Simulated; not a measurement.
Reactions of C₂H₆GeS, SMILES `S=C[CH2][GeH3]`.

Computed with an electronic-structure code on PBE0-D4/def2-TZVP structures; ΔE is electronic, products minus reactants. CCSD(T)/CBS is the MP2 limit (def2-TZVPP, def2-QZVPP) plus CCSD(T) − MP2 in def2-TZVPP, frozen cores. This one scheme is used for every species, atoms too. Open shells (•) are unrestricted, without spin–orbit coupling. Spin–orbit coupling would lower the free atoms: a little for C, S; clearly for Ge. def2 core potentials past Kr. For Ge, Se, Te outer-core shells are correlated without core-valence functions, so the limit isn't a true one: a few kJ/mol of doubt a bond, and 10 to 20 or more in all where bonds break to atoms. Scalar relativity is left out up to krypton. Each species was taken in one conformer, which may not be the lowest.

| reaction | CCSD(T)/CBS(def2) (kJ/mol) |
| --- | --- |
| `S=C[CH2][GeH3]` → `CC=S` + `[GeH2]` | 164 |
| `S=C[CH2][GeH3]` → `S=[CH][GeH3]` + `[CH2]` (triplet) | 467 |
| `S=C[CH2][GeH3]` + H₂ → `CC=S` + GeH₄ | -25 |
| `S=C[CH2][GeH3]` → `S[CH]1[CH2][GeH2]1` | 58 |
| `S=C[CH2][GeH3]` + `C[SeH]` → `C[Se]CC=S` + GeH₄ | ? |
| `S=C[CH2][GeH3]` + `O[SiH](F)[AlH2]` → `F[SiH]([AlH2])[GeH3]` + `OCC=S` | 165 |
| `S=C[CH2][GeH3]` + `CC=N` → `C/C=[N]\[GeH3]` + `CC=S` | ? |
| `S=C[CH2][GeH3]` → 2 C• + Ge• + 6 H• + S• | ? |
| `S=C[CH2][GeH3]` + `[GeH3][TeH]` → `[GeH3][Te][GeH3]` + `CC=S` | -77 |
| `S=C[CH2][GeH3]` + `F[SiH](Cl)Cl` → `F[Si](Cl)(Cl)[GeH3]` + `CC=S` | -18 |

(1) Fill in the missing values. (Best estimate.)

Largest T1 diagnostic: 0.016, for `CC=S`.

Answers

(1) The calculation gave: `S=C[CH2][GeH3]` + `C[SeH]` → `C[Se]CC=S` + GeH₄: +19.9 kJ/mol; `S=C[CH2][GeH3]` + `CC=N` → `C/C=[N]\[GeH3]` + `CC=S`: +3.1 kJ/mol; `S=C[CH2][GeH3]` → 2 C• + Ge• + 6 H• + S•: +3382.9 kJ/mol.

Wall-clock times of runs on species here (2 to 11 atoms): PBE0-D4/def2-TZVPP single point (19 runs), 0.05 to 5.5 s each; MP2/def2-QZVPP single point (15 runs), 6.5 to 45 s each; PBE0-D4/def2-TZVP relaxation (19 runs), 0.15 s to 2.1 min each; PBE0-D4/def2-TZVP vibrational analysis (16 runs), 0.15 s to 2.3 min each. They ran on 2 to 4 threads of various AMD EPYC, Arm Neoverse and Intel Xeon processors (where recorded). Some hosts were shared, so the times are rough. The program was a development build.
